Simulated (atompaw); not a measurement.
**Scattering properties, PAW (atompaw) potential for nickel (Ni)**

Ni, PAW, made with atompaw 4.2.0.5 (LDA (PW92), scalar-relativistic). Core [Ar], reference 3d8 4s2 4p0. Waves: 4s (bound): rc 2.40 bohr; 4s channel at 1.4 Ry: rc 2.40 bohr; 4p (bound, empty): rc 2.20 bohr; 4p channel at 2.15 Ry: rc 2.20 bohr; 3d (bound): rc 1.50 bohr; 3d channel at 4.2 Ry: rc 1.50 bohr. Local part: ultrasoft scheme with l = 3 at 0 Ry, radius 2.15 bohr. Core correction: smooth core density matched at 2.10 bohr. Augmentation charge: sinc compensation charge, radius 1.95 bohr; PAW radius 2.40 bohr; waves and projectors: custom rrkj gramschmidtortho.

The phase is arctan(r·u′/u) with u = r·R(r), unwrapped; energies in Ry, scanned from -3 to 5 Ry. A pole is an energy at which the radial function vanishes at the test radius. The pseudo phase is shifted by a multiple of π to meet the all-electron one at the reference energy, and phase errors are pseudo minus all-electron; the curves can meet again beyond the range given. Levels narrower than the energy grid can be missing from the lists of poles.

**Question.** For each channel, where are the poles, and over which energies does the pseudopotential scatter like the atom?

**Answer.**

```csv
channel,radius (bohr),reference energy (Ry),"poles, all-electron","poles, pseudo",unbroken range about the reference energy with phases within 0.05 rad,phase error 1 Ry above the reference energy (rad)
s,2.41,-0.43,1.69,1.69,below 4.3,-0.000
p,2.41,-0.10,2.81,2.81,the whole range,-0.000
d,2.41,-0.67,"-0.54, 4.77","-0.54, 4.78",below 1.6,+0.007
```

Phases in the s channel:

```
E (Ry)  all-electron  pseudo
 -3.00         1.277   1.276
 -2.76         1.258   1.257
 -2.52         1.234   1.234
 -2.28         1.206   1.205
 -2.04         1.169   1.169
 -1.80         1.121   1.121
 -1.56         1.056   1.055
 -1.32         0.960   0.960
 -1.08         0.811   0.810
 -0.84         0.559   0.559
 -0.60         0.136   0.136
 -0.36        -0.411  -0.412
 -0.12        -0.845  -0.845
  0.12        -1.105  -1.105
  0.36        -1.260  -1.260
  0.60        -1.360  -1.360
  0.84        -1.429  -1.429
  1.08        -1.481  -1.481
  1.32        -1.521  -1.521
  1.56        -1.555  -1.555
  1.80        -1.583  -1.583
  2.04        -1.609  -1.609
  2.28        -1.632  -1.632
  2.52        -1.655  -1.655
  2.76        -1.677  -1.678
  3.00        -1.699  -1.701
  3.24        -1.723  -1.726
  3.48        -1.748  -1.754
  3.72        -1.777  -1.788
  3.96        -1.810  -1.829
  4.20        -1.850  -1.886
  4.44        -1.900  -1.972
  4.68        -1.965  -2.128
  4.92        -2.055  -2.502
```

Cost: the atompaw run behind this took 5.1 s (wall time) on one thread (processor not recorded).
